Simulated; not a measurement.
Results of a calculation; reference values are marked as such.
Problem. Hs14+, 94 electrons, occupied as [Xe] 4f14 5d10 5f8 6s1.5 6p6 7s0.5 (fractional occupations, a model configuration). Code: a radial shooting solver on a logarithmic mesh with Libxc functionals. Model: scalar-relativistic Kohn-Sham, PBE, spin-polarised, spherical densities, point nucleus; open shells are filled with parallel spins first (spin-orbit coupling, left out, can overturn this in heavy ions). Some entries of the table are withheld. Estimate them.

| orbital | occ. | eigenvalue (Ry) | <1/r> (bohr^-1) | <r^2> (bohr^2) |
|---|---|---|---|---|
| 1s up | 1 | -12895.50 | 173.9 | 0.0001580 |
| 1s down | 1 | -12895.49 | 173.9 | 0.0001580 |
| 2s up | 1 | -2596.218 | 40.92 | 0.002312 |
| 2s down | 1 | -2596.208 | 40.92 | 0.002312 |
| 2p up | 3 | -1992.980 | 29.84 | 0.002341 |
| 2p down | 3 | -1992.970 | 29.84 | 0.002341 |
| 3s up | 1 | -704.0025 | 14.66 | 0.01500 |
| 3s down | 1 | -703.8770 | 14.66 | 0.01500 |
| 3p up | 3 | -542.4519 | 11.65 | 0.01764 |
| 3p down | 3 | -542.3124 | 11.65 | 0.01764 |
| 3d up | 5 | -439.0956 | 10.55 | 0.01498 |
| 3d down | 5 | -438.9820 | 10.56 | 0.01498 |
| 4s up | 1 | -211.8919 | 6.408 | 0.06719 |
| 4s down | 1 | -211.8076 | 6.406 | 0.06720 |
| 4p up | 3 | -159.5957 | 5.274 | 0.08383 |
| 4p down | 3 | -159.5260 | 5.273 | 0.08380 |
| 4d up | 5 | -120.2105 | 4.733 | 0.09033 |
| 4d down | 5 | -120.1305 | 4.734 | 0.09025 |
| 4f up | 7 | -82.61066 | 4.385 | 0.08244 |
| 4f down | 7 | -82.48670 | 4.385 | 0.08236 |
| 5s up | 1 | -68.26216 | 3.026 | 0.2609 |
| 5s down | 1 | -67.91740 | 3.035 | 0.2600 |
| 5p up | 3 | -50.89284 | 2.511 | 0.3427 |
| 5p down | 3 | -50.47023 | 2.517 | 0.3417 |
| 5d up | 5 | -36.51795 | 2.167 | 0.4318 |
| 5d down | 5 | -36.06318 | 2.170 | 0.4314 |
| 6s up | 1 | -26.20503 | 1.476 | (1) |
| 6s down | 0.5 | -25.85569 | 1.465 | (2) |
| 5f up | 7 | -22.96093 | 1.800 | 0.5843 |
| 5f down | 1 | -22.51029 | 1.797 | 0.5887 |
| 6p up | 3 | -20.63549 | 1.226 | (3) |
| 6p down | 3 | -20.37832 | 1.215 | (4) |
| 7s up | 0.5 | (5) | 0.8152 | 3.023 |
| 7s down | 0 | (6) | 0.8131 | 3.041 |

Solution. 
(1) 6s up <r^2> (bohr^2): 0.9666
(2) 6s down <r^2> (bohr^2): 0.9766
(3) 6p up <r^2> (bohr^2): 1.316
(4) 6p down <r^2> (bohr^2): 1.333
(5) 7s up eigenvalue (Ry): -13.54945
(6) 7s down eigenvalue (Ry): -13.40389

Run time: the run behind this took 0.37 s (wall time) on one thread (processor not recorded).
